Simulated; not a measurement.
Reactions of BFH$_{3}$NO (`NB(O)F`).

Gas-phase electronic energies from the program, PBE0-D4/def2-TZVP geometries. CCSD(T)/CBS adds triple-zeta CCSD(T) − MP2 to the extrapolated MP2 energy (def2 sets, frozen cores). This one scheme is used for every species, atoms too. No spin–orbit coupling; open shells (•) take unrestricted orbitals. Spin–orbit coupling would lower the free atoms: a little for B, F, O. One conformer a species, not always the lowest.

(1) Order these by ΔE at CCSD(T)/CBS, lowest first. (Best estimate.)
A. `NB(O)F` + `CNC` → `CN(C)B(O)F` + NH₃
B. `NB(O)F` + `NCF` → `NB(O)NCF` + H–F
C. `NB(O)F` → B• + F• + 3 H• + N• + O•
D. `NB(O)F` + H₂ → `OBF` + NH₃

Largest T1 diagnostic: 0.014, for B•.

## Answers

(1) A (-9.2 kJ/mol), B (+53.3 kJ/mol), D (+70.3 kJ/mol), C (+2947.1 kJ/mol).

Wall times of runs on species here: PBE0-D4/def2-TZVP vibrational analysis (9 runs), 0.15 s to 2.1 min each. They ran on 2 to 4 threads of various AMD EPYC, Arm Neoverse and Intel Xeon processors (where recorded), plus one NVIDIA H100 GPU for one of the runs. Some shared hosts and GPUs; development build.
